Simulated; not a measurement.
The ytterbium ion Yb+, configuration [Kr] 4d10 4f14 5s2 5p4 6s1 6p2 (not the ground configuration). Calculated with a radial shooting solver on a logarithmic mesh with Libxc functionals: scalar-relativistic Kohn-Sham, PBEsol, spin-polarised, spherical densities, point nucleus; open shells are filled with parallel spins first (spin-orbit coupling, left out, can overturn this in heavy ions).

Radial electron density D(r) = 4 pi r^2 rho(r):

```
   r/bohr * D(r) (the largest magnitude, 127, reaches the edge; | marks zero)
0.0008379 | *
0.0009833 |  *
 0.001145 |  *
 0.001333 |   *
 0.001551 |    *
 0.001821 |      *
 0.002119 |       *
 0.002467 |         *
 0.002872 |           *
 0.003371 |              *
 0.003924 |                 *
 0.004568 |                     *
 0.005361 |                        *
 0.006241 |                            *
 0.007266 |                                *
 0.008459 |                                   *
 0.009926 |                                      *
  0.01156 |                                        *
  0.01345 |                                        *
  0.01566 |                                        *
  0.01838 |                                      *
   0.0214 |                                    *
  0.02491 |                                   *
    0.029 |                                    *
  0.03403 |                                       *
  0.03961 |                                           *
  0.04612 |                                                 *
  0.05412 |                                                     *
    0.063 |                                                      *
  0.07335 |                                                   *
  0.08539 |                                              *
   0.1002 |                                          *
   0.1167 |                                         *
   0.1358 |                                            *
   0.1581 |                                                *
   0.1855 |                                               *
    0.216 |                                         *
   0.2514 |                               *
   0.2951 |                        *
   0.3435 |                       *
   0.3999 |                          *
   0.4655 |                           *
   0.5463 |                         *
    0.636 |                   *
   0.7404 |             *
   0.8619 |         *
    1.011 |      *
    1.178 |    *
    1.371 |   *
    1.596 | *
    1.873 |*
     2.18 |*
    2.538 |*
    2.979 |*
    3.467 *
    4.037 *
    4.699 *
    5.515 *
     6.42 *
    7.474 *
    8.701 *
    10.21 *
```

D(r) has 4 maxima, at r = 0.0135, 0.0605, 0.169, 0.458 bohr, and minima at 0.0257, 0.110, 0.322 bohr, inside which lie 1.91, 11.13, 29.69 electrons.

Cost: the calculation behind this took 0.25 s of wall time on one thread (processor not recorded).
